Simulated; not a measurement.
PBE against PBE0 for Ga(Me)2(NH2), multiplicity 1. Each level is taken at its own relaxed geometries (where no basis is named, def2-TZVP; DFT functionals carry a dispersion term only where D3 is named).

The structure compared is the lowest at PBE0 among those that both levels reach and that pass the checks made (modes over 15 cm⁻¹, clear bonding, no singlet with degenerate open orbitals and, where defined, T1 under 0.022 for singlets or 0.03 for open shells and <S²> within 0.1 of the pure value). Its geometry at PBE0:

```xyz
12

Ga    -0.0725    -0.0087     0.1172
C      1.8834     0.1301     0.2885
H      2.2440     1.0578    -0.1634
H      2.3754    -0.6943    -0.2340
H      2.2004     0.1120     1.3326
C     -1.0893    -0.0317    -1.5680
H     -0.7908    -0.8830    -2.1852
H     -0.8917     0.8720    -2.1499
H     -2.1641    -0.0975    -1.3911
N     -1.0329    -0.1276     1.6645
H     -0.6266    -0.1273     2.5848
H     -2.0353    -0.2019     1.7039
```
Charge 0, spin multiplicity 1.

```json
[
 {"quantity": "mean C–Ga bond (Å)", "PBE": "1.981", "PBE0": "1.968", "PBE − PBE0": "+0.013"},
 {"quantity": "mean C–H bond (Å)", "PBE": "1.099", "PBE0": "1.092", "PBE − PBE0": "+0.007"},
 {"quantity": "mean N–Ga bond (Å)", "PBE": "1.840", "PBE0": "1.825", "PBE − PBE0": "+0.015"},
 {"quantity": "mean N–H bond (Å)", "PBE": "1.015", "PBE0": "1.006", "PBE − PBE0": "+0.009"},
 {"quantity": "highest mode (cm⁻¹)", "PBE": "3599", "PBE0": "3716", "PBE − PBE0": "-117"},
 {"quantity": "harmonic zero-point energy (kcal/mol)", "PBE": "58.93", "PBE0": "60.71", "PBE − PBE0": "-1.78"}
]
```

The ab initio and DFT runs are restricted. Only some starts were tried; other isomers or loose complexes may lie lower. Modes are matched by rank, not by symmetry. 

PBE0 is itself an approximate functional, so these are differences between two approximations. Differences are taken before rounding.
Bonds are judged by distance (1.2 times the sum of covalent radii, 1.32 for bridging hydrogen, 1.5 where pieces are held stiffly; atoms across a flat four-ring of two O, N, S or halogen bridges, and doubly bridged s-block atoms, are not joined).
